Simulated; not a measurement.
Initial-state core-level shifts of neutral einsteinium when its valence configuration changes from [Rn] 5f11 7s2. All-electron calculation, Dirac Kohn-Sham, PBE, spin-unpolarised, spherical densities, finite nucleus; open shells fill j = l - 1/2 first; Fermi nuclear charge, rms radius 5.85 fm (estimated from 0.836 A^(1/3) + 0.57 fm). Program: a radial shooting solver on a logarithmic mesh with Libxc functionals. Shifts are changes of the shell-averaged eigenvalues in eV (positive: less bound); the change of the density at the nucleus, which sets a Mossbauer isomer shift, is in e/bohr^3, on a base of 1.12e+07.

valence,3s,5s,5p,6p,density at nucleus
5f10.5 6d0.5 7s2,-2.689,-2.672,-2.633,-1.510,+114
5f10.5 6d0.5 7s1 7p1,-3.883,-3.870,-3.833,-2.719,-102
5f11 7s1 7p1,-1.275,-1.280,-1.283,-1.315,-198
5f10 7s2 7p1,-7.684,-7.640,-7.562,-5.136,+330
5f10 6d1 7s2,-5.403,-5.348,-5.260,-2.882,+231
5f10 7s1 7p2,-8.810,-8.769,-8.692,-6.246,+73
5f11 6d1 7s1,+0.250,+0.262,+0.270,+0.300,-237
5f9 6d1 7s1 7p2,-14.586,-14.390,-14.184,-8.843,+302

Timing: 9 timed runs behind this took 0.22 to 0.32 s of wall time each (median 0.25 s), on one thread (processor not recorded).
